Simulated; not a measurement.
Rf4+, 100 electrons, occupied as [Hg] 5f14 7s(up 0.5, down 0.5) 6p(up 2.75, down 2.25) (fractional occupations, a model configuration).

All-electron calculation, scalar-relativistic Kohn-Sham, PBEsol, spin-polarised, spherical densities, finite nucleus; Fermi nuclear charge, rms radius 5.95 fm (estimated from 0.836 A^(1/3) + 0.57 fm). Program: a radial shooting solver on a logarithmic mesh with Libxc functionals.

Energy parts (eV):
part                       energy
total                 -1046224.83
kinetic                1308338.91
electron-nucleus      -2716039.76
Hartree                 377327.89
exchange-correlation    -15851.86

Orbitals (lengths in bohr, moments of r in powers of bohr; <r^-3> diverges for s and p1/2):
orbital  occ.  eigenvalue (eV)  <r^-3>
1s up       1        -157641.5       -
1s down     1        -157641.5       -
2s up       1        -31014.52       -
2s down     1        -31014.51       -
2p up       3        -24453.62   81630
2p down     3        -24453.60   81630
3s up       1        -8159.861       -
3s down     1        -8159.846       -
3p up       3        -6386.822   20800
3p down     3        -6386.806   20800
3d up       5        -5133.512    2028
3d down     5        -5133.496    2028
4s up       1        -2255.398       -
4s down     1        -2255.373       -
4p up       3        -1679.446    5828
4p down     3        -1679.419    5828
4d up       5        -1201.854   529.7
4d down     5        -1201.826   529.7
4f up       7        -731.3886   123.3
4f down     7        -731.3618   123.3
5s up       1        -567.9210       -
5s down     1        -567.8692       -
5p up       3        -380.6561    1560
5p down     3        -380.6088    1560
5d up       5        -213.7569   120.5
5d down     5        -213.6878   120.6
5f up       7         -61.5668   16.68
5f down     7         -61.3824   16.73
6s up       1        -121.2168       -
6s down     1        -120.8806       -
6p up    2.75         -76.0513   260.9
6p down  2.25         -75.6476   261.1
7s up     0.5         -38.1771       -
7s down   0.5         -38.0332       -

The highest occupied level is 7s down at -38.033 eV. The electron density at the nucleus is 1.948e+07 e/bohr^3 (large components only). Summed over all electrons, <r^2> = 46.91 bohr^2, which gives a Langevin (diamagnetic) susceptibility term of -37.2 x 10^-6 cm^3/mol. Spin moment in Bohr magnetons: 0.5. The density falls to 0.001 e/bohr^3 at r = 3.65 bohr. The spin density at the nucleus is -9.15 e/bohr^3 (1s -2.33, 2s 0.85, 3s 0.93, 4s 0.15, 5s 1.30, 6s -15.23, 7s 5.18).

Timing: the run behind this took 0.38 s of wall time on one thread (processor not recorded).
